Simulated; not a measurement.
Q: Isoelectronic series with 12 electrons, each ion in its NIST ground configuration. All-electron calculation, Dirac Kohn-Sham, PBE, spin-unpolarised, spherical densities, point nucleus. Program: a radial shooting solver on a logarithmic mesh with Libxc functionals. Total energies (hartree) and mean radii <r> (bohr) (* marks an orbital that is empty in some or all of the ions):

| ion | configuration | E (hartree) | 4s1/2* | 3p3/2* | 3p1/2* | 3s1/2 | 2p3/2 |
|---|---|---|---|---|---|---|---|
| Dy54+ | [Ne] 3s2 | -9002.3032 | 0.3899 | 0.2086 | 0.1987 | 0.2112 | 0.07985 |
| W62+ | [Ne] 3s2 | -11598.3118 | 0.3378 | 0.1825 | 0.1713 | 0.1827 | 0.07028 |
| Pb70+ | [Ne] 3s2 | -14617.2116 | 0.2962 | 0.1618 | 0.1492 | 0.1597 | 0.06264 |
| Th78+ | [Ne] 3s2 | -18119.4680 | 0.2618 | 0.1450 | 0.1308 | 0.1406 | 0.05639 |
| Cf86+ | [Ne] 3s2 | -22192.8497 | 0.2328 | 0.1311 | 0.1151 | 0.1242 | 0.05117 |

Estimate the row of Sg94+ ([Ne] 3s2).

A: E (hartree) -26972.7453; 4s1/2* 0.2074; 3p3/2* 0.1194; 3p1/2* 0.1013; 3s1/2 0.1098; 2p3/2 0.04675.

Timing: 6 timed runs behind this took 0.05 s of wall time each, on one thread (processor not recorded).
